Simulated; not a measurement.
Start from `BC(=O)OC` and change one atom or group to get `CCC(=O)OC`.

PBE0-D4/def2-TZVP geometries, multiplicity 1. Each molecule was computed in one conformer, which needn't be the lowest.

```csv
property,`BC(=O)OC`
LUMO energy (ωB97M-V/def2-TZVPP) / eV,0.13
HOMO energy (PBE0/def2-TZVPP) / eV,-8.07
HOMO–LUMO gap (ωB97M-V/def2-TZVPP) / eV,10.58
LUMO energy (B3LYP/def2-TZVPP) / eV,-2.06
size of the dipole moment (ωB97M-V/def2-TZVPP) / D,1.93
HOMO–LUMO gap (PBE/def2-TZVPP) / eV,3.83
```

(1) Give the same properties after the change, and the shifts. (Estimate.)

Answers

(1) Computed: 
```tsv
property	`CCC(=O)OC`	shift
LUMO energy (ωB97M-V/def2-TZVPP) / eV	2.57	2.44
HOMO energy (PBE0/def2-TZVPP) / eV	-7.95	0.12
HOMO–LUMO gap (ωB97M-V/def2-TZVPP) / eV	12.97	2.39
LUMO energy (B3LYP/def2-TZVPP) / eV	0.14	2.20
size of the dipole moment (ωB97M-V/def2-TZVPP) / D	1.75	-0.18
HOMO–LUMO gap (PBE/def2-TZVPP) / eV	5.56	1.73
```

With PBE0 the HOMO rises by 0.12 eV and the LUMO rises by 2.26 eV, so the gap widens by about 2.14 eV. PBE moves the HOMO by 0.37 eV and ωB97M-V by 0.05 eV. The zero-point energy changes by 121.4 kJ/mol with +12 modes. Dipoles are sizes alone; their direction can turn.

B3LYP here is the variant with VWN-RPA as its local correlation; programs differ in this.

Positive LUMOs are unbound, so they and the gaps depend on the basis.

Wall times of runs on species here (10 to 14 atoms): PBE0-D4/def2-TZVPP single point (2 runs), 2.4 to 6.5 s each on 2 threads; PBE0-D4/def2-TZVP vibrational analysis (2 runs), 2.1 to 2.3 min each on 2 threads, plus one NVIDIA H100 GPU for one of the runs. The processor was Intel Xeon Platinum 8488C (where recorded). Some hosts and some GPUs were shared, so the times are rough. The program was a development build.
